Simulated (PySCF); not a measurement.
**Static response to an electric field**

PtCpCl(PH3), C₅H₈ClPPt (singlet state).
Cartesian coordinates in Å at the PBE0-D3(BJ)/def2-SVP level; atoms count from 1:
```xyz
16
C5H8ClPPt angstrom
Pt     0.268   -0.287   -0.662
C     -0.757   -0.086    1.294
C     -0.182    1.257    1.419
C      1.183    1.130    1.366
C      1.505   -0.296    1.249
C      0.309   -1.039    1.408
H     -1.816   -0.319    1.407
H     -0.752    2.185    1.429
H      1.915    1.935    1.329
H      2.513   -0.711    1.236
H      0.216   -2.119    1.505
Cl     1.903   -0.287   -2.328
P     -1.251   -0.328   -2.277
H     -1.939   -1.548   -2.504
H     -0.778   -0.063   -3.585
H     -2.371    0.543   -2.219
```

Level: B3LYP/def2-SVPD (PySCF), static field, nuclei fixed, core orbitals frozen in the response. The polarisability tensor in these axes (au):

```
x   132.37   1.36   7.83
y     1.36 106.27  13.22
z     7.83  13.22 169.14
```

Give the principal values, the mean and the anisotropy Δα = √{½[(α1 − α2)² + (α2 − α3)² + (α1 − α3)²]}.

Principal values 103.60, 130.83 and 173.34 au; mean 135.93 au = 20.14 Å³ = 22.41 × 10⁻⁴⁰ C²·m²/J; Δα = 60.88 au (45 % of the mean).

What is the dipole moment, and where does it point?

(-4.62, 0.19, 1.62) D, 4.90 D in size, pointing from the negative to the positive side. Measured along this direction, the outermost atoms are Cl12 at the negative end and H7 at the positive end.

How large is μ²/3kT at 298 K beside α?

In Gaussian units μ²/3kT = 194.58 Å³ against 20.14 Å³, a ratio of 9.66; the Debye molar polarisation (4π/3)N_A(α + μ²/3kT) is 541.7 cm³/mol, leaving out the vibrational part.

Find the Langevin capture rate constant for NO+ (29.998 u) meeting this molecule (328.970 u), k = 2.342 × 10⁻⁹ cm³/s × √(α in Å³ / reduced mass in u).

The reduced mass is 27.49 u, so k = 2.00 × 10⁻⁹ cm³/s. The formula leaves out the permanent dipole, which adds to the capture rate.

Rayleigh depolarisation ratio (linearly polarised light, static tensor)?

ρ = 3Δα²/(45ᾱ² + 4Δα²) = 11119.0/(831405 + 14825.4) = 0.0131.

What would n − 1 = 2πNα be for an ideal gas of these molecules at 400 K and 1 atm, electronic part alone?

N = p/kT = 1.8347 × 10¹⁹ cm⁻³, so n − 1 = 2π × N × 20.14 × 10⁻²⁴ cm³ = 2322 × 10⁻⁶ at long wavelengths.

Geometry: PBE0-D3(BJ)/def2-SVP; no solvent, vibrations or thermal averaging. Atoms past krypton carry effective core potentials; spin–orbit coupling is left out.

The run behind these numbers computed excited states as well. Hardware: one thread, Intel Xeon at 2.50 GHz (x86_64) (shared host). Cost: 3.8 min wall, 3.3 min CPU (grids of density and orbitals included), 1.2 GiB resident at most.
